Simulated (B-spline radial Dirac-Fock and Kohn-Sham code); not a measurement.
**How the binding energies of Sg³⁺ add up**

System: Sg³⁺, configuration 1s2 2s2 2p6 3s2 3p6 3d10 4s2 4p6 4d10 4f14 5s2 5p6 5d10 5f14 6s2 6p6 6d3 (predicted ground configuration); nuclear rms radius 5.9666 fm (A = 269).

The run's input, task.json:

```json
{"items": [{
  "Z": 106,
  "q": 3,
  "cfg": [[1, 0, 2], [2, 0, 2], [2, 1, 6], [3, 0, 2], [3, 1, 6], [3, 2, 10], [4, 0, 2], [4, 1, 6], [4, 2, 10], [4, 3, 14], [5, 0, 2], [5, 1, 6], [5, 2, 10], [5, 3, 14], [6, 0, 2], [6, 1, 6], [6, 2, 3]],
  "A": 269,
  "rrms": 5.9666,
  "do": ["binding"]
}]}
```

Command: `python xray_run.py task.json out`

The computed values come from an atomic code on a B-spline grid: ΔSCF Dirac-Fock with Breit, self-energy and vacuum polarisation, finite nucleus, configuration average. Correlation energy is missing from these numbers. Energies are counted from the vacuum level.

All terms are in eV, carry their sign (relaxation lowers the binding energy) and add up to the binding energy; ⟨r⟩ is the mean radius of the orbital in the initial state.

```tsv
subshell	−ε (Koopmans)	relaxation	Gaunt	retardation	self-energy	vacuum polarisation	binding energy	⟨r⟩ (bohr)
K (1s)	166123.1	-122.15	-885.47	86.10	-627.02	197.69	164772.2	0.011
L1 (2s)	33114.2	-73.19	-117.63	9.79	-114.43	35.89	32854.6	0.045
L2 (2p1/2)	32095.1	-80.43	-195.10	15.59	-20.05	7.23	31822.4	0.035
L3 (2p3/2)	24118.1	-70.50	-111.90	29.08	-10.54	-0.96	23953.2	0.048
M1 (3s)	8848.0	-42.96	-25.05	2.27	-26.75	8.61	8764.1	0.118
M2 (3p1/2)	8374.3	-45.06	-40.52	2.51	-5.45	1.94	8287.7	0.109
M3 (3p3/2)	6455.1	-39.59	-22.62	6.20	-3.03	-0.30	6395.8	0.131
M4 (3d3/2)	5730.3	-43.96	-17.60	1.85	1.41	-0.34	5671.6	0.112
M5 (3d5/2)	5382.5	-42.32	-12.51	2.01	0.59	-0.31	5330.0	0.118
N1 (4s)	2513.9	-21.96	-6.32	0.58	-7.51	2.44	2481.1	0.253
N2 (4p1/2)	2288.4	-22.35	-10.26	0.58	-1.41	0.54	2255.5	0.249
N3 (4p3/2)	1748.6	-19.44	-5.12	1.59	-0.76	-0.11	1724.7	0.289
N4 (4d3/2)	1398.0	-20.06	-3.26	0.28	0.43	-0.11	1375.2	0.281
N5 (4d5/2)	1305.5	-19.28	-1.98	0.34	0.21	-0.10	1284.6	0.292
N6 (4f5/2)	844.5	-20.74	-0.34	-0.12	0.43	-0.08	823.6	0.273
N7 (4f7/2)	818.2	-20.32	0.26	-0.10	0.33	-0.08	798.3	0.278
O1 (5s)	650.6	-9.91	-1.58	0.13	-2.09	0.68	637.9	0.510
O2 (5p1/2)	552.2	-9.62	-2.51	0.12	-0.35	0.14	540.0	0.523
O3 (5p3/2)	406.6	-7.83	-1.09	0.39	-0.17	-0.03	397.9	0.603
O4 (5d3/2)	261.4	-7.07	-0.50	0.03	0.12	-0.03	253.9	0.650
O5 (5d5/2)	239.6	-6.60	-0.20	0.05	0.07	-0.03	232.9	0.677
O6 (5f5/2)	70.98	-4.78	0.16	-0.05	0.08	-0.02	66.38	0.844
O7 (5f7/2)	67.06	-4.54	0.24	-0.04	0.07	-0.01	62.77	0.867
P1 (6s)	133.1	-2.44	-0.30	0.02	-0.47	0.15	130.1	1.096
P2 (6p1/2)	98.70	-2.12	-0.44	0.01	-0.07	0.03	96.11	1.184
P3 (6p3/2)	70.89	-1.31	-0.14	0.06	-0.02	-0.01	69.46	1.423
P4,5 (6d)	33.71	-0.50	0.00	0.00	0.01	0.00	33.22	2.020
```

For the deepest level, K (1s), the Breit terms make up -0.485 % of the binding energy, QED -0.261 % and orbital relaxation -0.074 %.

Spin-orbit splittings: 2p 7869.1 eV, 3p 1892.0 eV, 3d 341.6 eV, 4p 530.8 eV, 4d 90.59 eV, 4f 25.30 eV, 5p 142.1 eV, 5d 21.03 eV.

Going to the tabulated ground configuration of the next ion removes an electron from P4,5 (6d), computed at 33.22 eV. NIST lists 35.5 ± 0.5 eV as the ionisation energy of this species (semi-empirical), +2.28 eV from the computed value. Where a p, d or f shell is open in either ion the computed value averages over both j values and all terms, while the table refers to the lowest levels; that difference holds spin-orbit splitting (largest in heavy or highly charged ions), term energies where several electrons share open shells, and correlation, and it can reach 10 % or more.
